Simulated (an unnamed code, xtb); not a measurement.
# Isomers of C6H4ClFO in order of energy

7 gas-phase structures of C6H4ClFO, from a drawn sample of its isomers (lower ones may exist). Each was relaxed with GFN2-xTB; where two conformers were screened, the lower at r2SCAN-D4/def2-SVP is listed:

A. `Oc1cc(Cl)ccc1F`, a singlet
B. `Oc1cc(F)ccc1Cl`, a singlet
C. `Oc1c(F)cccc1Cl`, a singlet
D. `Oc1ccc(F)c(Cl)c1`, a singlet
E. `Oc1ccc(F)cc1Cl`, a singlet
F. `Fc1cocc1/C=C\Cl`, a singlet
G. `C=Cc1cc(F)c(Cl)o1`, a singlet

**Question.** Which do you expect lowest at r2SCAN-D4/def2-SVP, and how would the others follow?

**Answer.** Calculated order at r2SCAN-D4/def2-SVP: B (0.000), E (0.062), A (0.133), C (0.155), D (0.231), F (1.659), G (1.712) eV. Less than 1 kcal/mol parts A and C, so the order within that pair means little.

Energies above the lowest of each column, in eV; the last columns are at PBE-D3(BJ)/def2-SVP geometries and were run for some of them only (a dash: not run or not comparable):

```json
{"structure": "B", "GFN2-xTB": "0.000", "HF/STO-3G": "0.000", "r2SCAN-D4/def2-SVP": "0.000", "PBE-D3(BJ)/def2-SVP": "0.000", "CCSD(T)/def2-SVP + ΔMP2/def2-TZVPP": "0.000"}
{"structure": "E", "GFN2-xTB": "0.022", "HF/STO-3G": "0.064", "r2SCAN-D4/def2-SVP": "0.062", "PBE-D3(BJ)/def2-SVP": "0.055", "CCSD(T)/def2-SVP + ΔMP2/def2-TZVPP": "0.052"}
{"structure": "A", "GFN2-xTB": "0.081", "HF/STO-3G": "0.137", "r2SCAN-D4/def2-SVP": "0.133", "PBE-D3(BJ)/def2-SVP": "0.134", "CCSD(T)/def2-SVP + ΔMP2/def2-TZVPP": "0.097"}
{"structure": "C", "GFN2-xTB": "0.158", "HF/STO-3G": "0.148", "r2SCAN-D4/def2-SVP": "0.155", "PBE-D3(BJ)/def2-SVP": "0.142", "CCSD(T)/def2-SVP + ΔMP2/def2-TZVPP": "0.134"}
{"structure": "D", "GFN2-xTB": "0.154", "HF/STO-3G": "0.175", "r2SCAN-D4/def2-SVP": "0.231", "PBE-D3(BJ)/def2-SVP": "0.240", "CCSD(T)/def2-SVP + ΔMP2/def2-TZVPP": "0.196"}
{"structure": "F", "GFN2-xTB": "0.984", "HF/STO-3G": "1.250", "r2SCAN-D4/def2-SVP": "1.659", "PBE-D3(BJ)/def2-SVP": "–", "CCSD(T)/def2-SVP + ΔMP2/def2-TZVPP": "–"}
{"structure": "G", "GFN2-xTB": "1.103", "HF/STO-3G": "1.292", "r2SCAN-D4/def2-SVP": "1.712", "PBE-D3(BJ)/def2-SVP": "–", "CCSD(T)/def2-SVP + ΔMP2/def2-TZVPP": "–"}
```

Every level run on B puts it lowest or level with the lowest. Flexible structures stand in one conformer each, not always the lowest. Frequencies (GFN2-xTB) were run for A, B, C, D, E alone. ΔMP2 is the change of the MP2 energy from the smaller to the larger basis.

Over these structures GFN2-xTB departs from r2SCAN-D4/def2-SVP by 0.249 eV on average once a common shift is removed. The r2SCAN-D4/def2-SVP energy: about 2.4 s on a shared host (unnamed code, xtb 6.7.1).

Hardware for the timed runs behind this: 4 threads of AMD EPYC 7R43 (Zen 3). The machines were shared with other jobs. The unnamed code was a development build.
